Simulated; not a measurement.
Kinetic energies: the exact non-interacting value of the Kohn-Sham orbitals and orbital-free approximations, as 100 (|E| - |E exact|)/|E exact|, negative where the magnitude is too small. Species: Eu+ [Xe] 4f7 6s1; Fr+ [Rn]; Tl3+ [Xe] 4f14 5d10. Calculated with a radial shooting solver on a logarithmic mesh with Libxc functionals: non-relativistic Kohn-Sham, r2SCAN, spin-polarised, spherical densities, point nucleus; meta-GGA in the generalised Kohn-Sham scheme. Every spin shell is full or empty, so the densities are truly spherical. Functionals are evaluated on that one density, not self-consistently.

| functional | Eu+ | Fr+ | Tl3+ |
|---|---|---|---|
| exact (hartree) | 10423.7 | 22475.4 | 18960.0 |
| Thomas-Fermi | -5.01 | -4.47 | -4.59 |
| TF + vW | +33.51 | +29.95 | +30.68 |
| TF + vW/9 | -0.73 | -0.65 | -0.67 |
| TF + vW/5 | +2.70 | +2.41 | +2.46 |
| LC94 | 0.00 | +0.05 | +0.03 |
| APBEK | +0.04 | +0.07 | +0.05 |
| revAPBEK | +0.20 | +0.20 | +0.19 |
| Perdew 92 | -0.72 | -0.64 | -0.66 |
| Thakkar | -0.72 | -0.78 | -0.77 |
| Pearson | -0.92 | -0.79 | -0.83 |
| LKT | +17.50 | +15.44 | +15.86 |
| PG1 | +13.68 | +12.03 | +12.36 |
| DePristo-Kress | -0.19 | -0.18 | -0.19 |

Time and hardware: 3 timed runs behind this needed 0.23 to 0.25 s of wall time each, on one thread (processor not recorded).
